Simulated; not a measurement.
A set of 12 reactions (atomization), with CCSD(T)/CBS values in kJ/mol:

```
                                                          reaction      ΔE
                           `CC[BH][AlH2]` → Al• + B• + 2 C• + 8 H•  4072.0
                        `[AlH2][NH]CS` → Al• + C• + 6 H• + N• + S•  3208.6
                 `O[CH]1[AlH][Al]1[OH]` → 2 Al• + C• + 4 H• + 2 O•  2984.4
                                 `Cc1ccc(F)cc1` → 7 C• + F• + 7 H•  6984.2
              `[CH3][GeH]([F])[SiH3]` → C• + F• + Ge• + 7 H• + Si•  3583.6
                  `O=C[SiH2][SiH2][SiH3]` → C• + 8 H• + O• + 3 Si•  4205.4
                    `FB([SiH3])[SeH]` → B• + F• + 4 H• + Se• + Si•  2590.6
                `[CH3][AlH][S][GeH3]` → Al• + C• + Ge• + 7 H• + S•  3413.0
                         `FC[S][AlH2]` → Al• + C• + F• + 4 H• + S•  2562.9
                         `CC(C)[SiH2]Cl` → 3 C• + Cl• + 9 H• + Si•  5157.3
           `[OH][GeH]([Cl])[CH2]Cl` → C• + 2 Cl• + Ge• + 4 H• + O•  2987.7
`[SiH3][OH+][Al-]([Cl])([Cl])[Cl]` → Al• + 3 Cl• + 4 H• + O• + Si•  3370.8
```

Calculated with an electronic-structure code (gas phase, PBE0-D4/def2-TZVP geometries, no zero-point term in ΔE). CCSD(T)/CBS adds triple-zeta CCSD(T) − MP2 to the extrapolated MP2 energy (def2 sets, frozen cores). This one scheme is used for every species, atoms too. Functionals use def2-TZVPP. B3LYP here is the variant with VWN-RPA as its local correlation; programs differ in this. No spin–orbit coupling; open shells (•) take unrestricted orbitals. Spin–orbit coupling would lower the free atoms: a little for Al, B, C, Cl, F, O, S, Si; clearly for Ge, Se. For Ge, Se outer-core shells are correlated without core-valence functions, so the limit isn't a true one: a few kJ/mol of doubt a bond, and 10 to 20 or more in all where bonds break to atoms. Scalar relativity is left out up to krypton. One conformer a species, not always the lowest. Close contacts that the SMILES don't draw, and that count in the energies: Al···F 2.00 Å in `FC[S][AlH2]`.

(1) Give the mean, mean absolute and largest difference (level minus CCSD(T)/CBS, kJ/mol) for: PBE-D4, r2SCAN-D4, ωB97M-V, PBE, r2SCAN, PBE0, B3LYP, MP2/def2-TZVPP, SCS-MP2/def2-TZVPP, CCSD(T)/def2-TZVPP, MP2/def2-QZVPP, SCS-MP2/def2-QZVPP, MP2/CBS(def2), CCSD/CBS(def2). (An estimate is asked.)

The largest T1 diagnostic in the set is 0.018, for Al• (customary mark 0.045).

CCSD(T)/CBS is a level of theory with its own doubt, and the functionals carry their triple-zeta basis error, so these figures describe this set and don't rank the functionals.

## Answers

(1) The program gave:
```json
{"level": "PBE-D4", "mean": "42.7", "mean absolute": "56.6", "largest": "286.9"}
{"level": "r2SCAN-D4", "mean": "12.0", "mean absolute": "15.5", "largest": "81.2"}
{"level": "ωB97M-V", "mean": "2.9", "mean absolute": "14.3", "largest": "43.8"}
{"level": "PBE", "mean": "18.1", "mean absolute": "47.5", "largest": "249.3"}
{"level": "r2SCAN", "mean": "5.9", "mean absolute": "14.7", "largest": "71.5"}
{"level": "PBE0", "mean": "-29.9", "mean absolute": "48.2", "largest": "109.0"}
{"level": "B3LYP", "mean": "-55.9", "mean absolute": "55.9", "largest": "-124.3"}
{"level": "MP2/def2-TZVPP", "mean": "-45.3", "mean absolute": "52.0", "largest": "-109.7"}
{"level": "SCS-MP2/def2-TZVPP", "mean": "-61.4", "mean absolute": "61.4", "largest": "-83.3"}
{"level": "CCSD(T)/def2-TZVPP", "mean": "-95.7", "mean absolute": "95.7", "largest": "-159.9"}
{"level": "MP2/def2-QZVPP", "mean": "11.2", "mean absolute": "35.2", "largest": "134.3"}
{"level": "SCS-MP2/def2-QZVPP", "mean": "2.0", "mean absolute": "9.5", "largest": "34.9"}
{"level": "MP2/CBS(def2)", "mean": "50.4", "mean absolute": "50.6", "largest": "200.4"}
{"level": "CCSD/CBS(def2)", "mean": "-54.5", "mean absolute": "54.5", "largest": "-129.0"}
```

Wall-clock times of runs on species here (8 to 15 atoms): PBE-D4/def2-TZVPP single point (12 runs), 1.1 to 6.5 s each on 2 to 4 threads, plus one NVIDIA H100 GPU for one of the runs; r2SCAN-D4/def2-TZVPP single point (12 runs), 1.9 to 12 s each on 2 to 4 threads, plus one NVIDIA H100 GPU for one of the runs; B97M-V/def2-TZVPP single point (9 runs), 3.5 to 19 s each on 2 to 4 threads, plus one NVIDIA H100 GPU for one of the runs; MP2/def2-QZVPP single point (12 runs), 5 to 56 s each on 2 to 4 threads, plus one NVIDIA H100 GPU for 2 of the runs; PBE0-D4/def2-TZVP relaxation (12 runs), 13 s to 2.3 min each on 2 to 4 threads, plus one NVIDIA H100 GPU for 2 of the runs; CCSD(T)/def2-TZVPP single point (12 runs), 6 s to 9.8 min each on 2 to 4 threads, plus one NVIDIA H100 GPU for 2 of the runs. They ran on various AMD EPYC and Arm Neoverse processors (where recorded). Some hosts and some GPUs were shared, and the program was a development build.
